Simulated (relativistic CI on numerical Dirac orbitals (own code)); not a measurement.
Computed by Dirac-Coulomb-Breit CI, separate exchange-only KLI orbitals for each configuration, QED by a radiative potential, unscaled Slater integrals (own radial code, finite nucleus).

The strongest absorption lines from the ground level of an ion, among the configurations computed and to levels below about 574 eV (vacuum wavelength in nm, gf): 2.9349 (1.2), 2.9487 (4.6), 2.9701 (0.69), 2.9830 (2.6), 3.2005 (0.75), 3.4878 (0.32), 3.4944 (0.44), 3.5513 (0.4).

Q: Which ion is it?
A. Hs69+
B. Cf57+
C. Cf59+
D. Ra49+

A: C. Cf59+ has 39 electrons and the ground level 4s2 4p6 4d3 2D_3/2; the strongest line goes to 4s2 4p6 4d2 4f 2F°_5/2. The pattern of lines fixes the number of electrons, and along that sequence the line energies rise steadily with the charge (about as its square where n changes within one kind of shell, about linearly where n is kept but much faster in heavy ions where fine structure, which grows about as Z⁴, sets the gap, and irregularly where shells cross), which fixes Z. Configurations outside the model, such as inner-shell arrays, can give stronger lines. At this charge energies of transitions that change n are usually good to better than 1 %, and those within a shell (Δn = 0) to a few per cent.

LS names give the leading component of a level, which can be under half, so a name can repeat, a term be missing and a line seem to break the LS rules.

Time and hardware: the run behind this took 2.6 s of wall time on one thread of Arm Neoverse N1. The host was shared with other jobs, which can slow a run.
